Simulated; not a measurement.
An input meant for `c1cc2sc(-c3cc4sc(-c5cc6sc(-c7cc8sccc8s7)cc6s5)cc4s3)cc2s1` (charge 0, singlet).

```yaml
crystal:
  periodic: [false, false, false]
  atoms:
    - {symbol: C, position_ang: [-11.370202, 0.117802, -0.214709]}
    - {symbol: C, position_ang: [-10.523912, 1.172772, -0.468412]}
    - {symbol: C, position_ang: [-9.166703, 0.773322, -0.345186]}
    - {symbol: S, position_ang: [-7.631131, 1.560791, -0.519710]}
    - {symbol: C, position_ang: [-6.772591, 0.070545, -0.127795]}
    - {symbol: C, position_ang: [-5.334543, 0.061225, -0.101613]}
    - {symbol: C, position_ang: [-4.458534, 1.111946, -0.351199]}
    - {symbol: C, position_ang: [-3.112182, 0.709371, -0.227781]}
    - {symbol: S, position_ang: [-1.576474, 1.497838, -0.400628]}
    - {symbol: C, position_ang: [-0.717763, 0.006234, -0.011677]}
    - {symbol: C, position_ang: [0.717742, -0.004047, 0.014441]}
    - {symbol: C, position_ang: [1.594961, 1.046101, -0.238489]}
    - {symbol: C, position_ang: [2.940529, 0.643153, -0.114098]}
    - {symbol: S, position_ang: [4.477001, 1.429981, -0.290151]}
    - {symbol: C, position_ang: [5.334538, -0.060272, 0.102990]}
    - {symbol: C, position_ang: [6.772599, -0.070346, 0.128024]}
    - {symbol: C, position_ang: [7.647138, 0.979466, -0.120882]}
    - {symbol: C, position_ang: [8.996823, 0.574927, 0.001035]}
    - {symbol: S, position_ang: [10.536777, 1.356255, -0.170874]}
    - {symbol: C, position_ang: [11.370256, -0.120552, 0.210997]}
    - {symbol: C, position_ang: [10.523545, -1.175848, 0.461942]}
    - {symbol: C, position_ang: [9.166478, -0.775206, 0.341131]}
    - {symbol: S, position_ang: [7.630607, -1.562430, 0.514044]}
    - {symbol: C, position_ang: [4.458238, -1.109883, 0.356217]}
    - {symbol: C, position_ang: [3.112002, -0.707159, 0.232246]}
    - {symbol: S, position_ang: [1.576171, -1.494680, 0.407953]}
    - {symbol: C, position_ang: [-1.594768, -1.044885, 0.238022]}
    - {symbol: C, position_ang: [-2.940405, -0.641881, 0.114709]}
    - {symbol: S, position_ang: [-4.476614, -1.429956, 0.287225]}
    - {symbol: C, position_ang: [-7.646735, -0.978956, 0.123783]}
    - {symbol: C, position_ang: [-8.996544, -0.575584, -0.000542]}
    - {symbol: S, position_ang: [-10.536176, -1.357262, 0.172650]}
    - {symbol: H, position_ang: [-12.460389, 0.122051, -0.233431]}
    - {symbol: H, position_ang: [-10.871248, 2.173991, -0.727803]}
    - {symbol: H, position_ang: [-4.793857, 2.118027, -0.609444]}
    - {symbol: H, position_ang: [1.260018, 2.051498, -0.500122]}
    - {symbol: H, position_ang: [7.312119, 1.986188, -0.377450]}
    - {symbol: H, position_ang: [12.460459, -0.125485, 0.228732]}
    - {symbol: H, position_ang: [10.870477, -2.178118, 0.717777]}
    - {symbol: H, position_ang: [4.793273, -2.115230, 0.617644]}
    - {symbol: H, position_ang: [-1.259617, -2.051141, 0.496100]}
    - {symbol: H, position_ang: [-7.311354, -1.984533, 0.384349]}
basis:
  gaussian: {orbitals: "6-31G*", fitting: {mean_field: def2-universal-jkfit}}
total_charge: 3
magnetization: {spin_polarized: true, initial_magnetization: 1}
hamiltonian: {xc: {name: CAM-B3LYP}}
scf: {lower_state_search: off}
output: {forces: true}
```

```sh
$ dft run in.yaml --threads 2 --pin off --events-out ev --progress --plain --max-ram 32768MiB --backend cuda --devices 0, --max-vram 18GiB
```

It prints (some lines left out):

```
Functional definition: CAM-B3LYP
3004 factors; integrals over basis functions are off by at most 6.8e-2 eV
3004 factors; integrals over basis functions are off by at most 3.8e-7 eV
mean field evaluation 1: about -111650.9263 eV, gradient 7.7e1 eV
mean field evaluation 2: about -111579.6941 eV, gradient 1.2e2 eV
mean field evaluation 4: about -111676.8364 eV, gradient 2.9e1 eV
mean field evaluation 8: about -111688.0487 eV, gradient 2.5e0 eV
mean field evaluation 16: about -111688.5810 eV, gradient 2.6e-1 eV
mean field evaluation 32: about -111688.5857 eV, gradient 3.7e-4 eV
mean field -111688.58569916 eV, -4104.4798192015 hartree, gradient 3.1e-6 eV, S^2 1.482489; 0 other end points of the search recorded, 0 dependent functions left out
reference -111688.58601645 eV, -4104.4798308620 hartree; 140, 139 occupied and 392, 393 virtual orbitals, 3004 factors
Total energy: -111688.58601645 eV, -4104.4798308620 hartree
Atom 0 force     0.296531    -0.951680     0.245763 eV/Å
Atom 1 force     1.413644     0.760037    -0.170017 eV/Å
Atom 2 force    -0.824093     1.191555    -0.314794 eV/Å
Atom 3 force     0.013133     0.468394    -0.118054 eV/Å
Atom 4 force     0.906850     1.148501    -0.275673 eV/Å
Atom 5 force    -0.620907    -0.789512     0.188045 eV/Å
Atom 6 force     0.784379     0.580655    -0.133225 eV/Å
Atom 7 force    -0.377918     0.645811    -0.168790 eV/Å
Atom 8 force    -0.032439     0.322876    -0.081969 eV/Å
Atom 9 force     0.933500     0.923059    -0.217608 eV/Å
Atom 10 force    -0.933556    -0.923936     0.219737 eV/Å
Atom 11 force     1.099569     0.590465    -0.131974 eV/Å
Atom 12 force    -0.553043     0.751379    -0.200999 eV/Å
Atom 13 force    -0.046184     0.349955    -0.088349 eV/Å
Atom 14 force     0.620928     0.787954    -0.190676 eV/Å
Atom 15 force    -0.907140    -1.148449     0.273463 eV/Å
Atom 16 force     1.732351     0.727952    -0.156575 eV/Å
Atom 17 force    -1.248262     1.150113    -0.307082 eV/Å
Atom 18 force     0.576689     0.428492    -0.097729 eV/Å
Atom 19 force    -0.296302     0.952597    -0.242861 eV/Å
Atom 20 force    -1.413667    -0.759800     0.168268 eV/Å
Atom 21 force     0.823586    -1.192554     0.310649 eV/Å
Atom 22 force    -0.013024    -0.468457     0.118287 eV/Å
Atom 23 force    -0.784114    -0.579857     0.133973 eV/Å
Atom 24 force     0.377594    -0.645669     0.170202 eV/Å
Atom 25 force     0.031768    -0.321911     0.081853 eV/Å
Atom 26 force    -1.099226    -0.590506     0.131757 eV/Å
Atom 27 force     0.553663    -0.752684     0.197441 eV/Å
Atom 28 force     0.045977    -0.349071     0.089035 eV/Å
Atom 29 force    -1.732190    -0.728816     0.156135 eV/Å
Atom 30 force     1.248577    -1.148857     0.311811 eV/Å
Atom 31 force    -0.576647    -0.428314     0.099244 eV/Å
Atom 32 force     0.207165     0.040143    -0.006793 eV/Å
Atom 33 force     0.130354    -0.248307     0.065099 eV/Å
Atom 34 force     0.178808    -0.218854     0.057876 eV/Å
Atom 35 force     0.182911    -0.217396     0.058534 eV/Å
Atom 36 force     0.200745    -0.204174     0.054177 eV/Å
Atom 37 force    -0.207272    -0.040160     0.007070 eV/Å
Atom 38 force    -0.130094     0.248538    -0.064142 eV/Å
Atom 39 force    -0.178651     0.218554    -0.058407 eV/Å
Atom 40 force    -0.183046     0.217987    -0.057585 eV/Å
Atom 41 force    -0.200946     0.203944    -0.055121 eV/Å
Dipole moment:     0.000001    -0.000517    -0.000807 e Å
Checks for a lower state left out: stability, starts, cluster_reference, orbital_swaps, neighbouring_geometries, increment
```

In this input the charge is far from what the species holds (3 typed, 0 meant). The calculation finished and met its thresholds. The result belongs to that input, not to the species as meant.

The 6-31G sets use Cartesian d functions. The charge 3 doublet is spin-contaminated (final ⟨S²⟩ up to 1.48, 0.75 for a pure state).

Time and hardware: the run behind this (42 atoms in its input) took 19 s of wall time on one NVIDIA H100 GPU, with 2 threads of AMD EPYC 7R13. The host and GPU were shared, so the time is rough. The program was a development build.
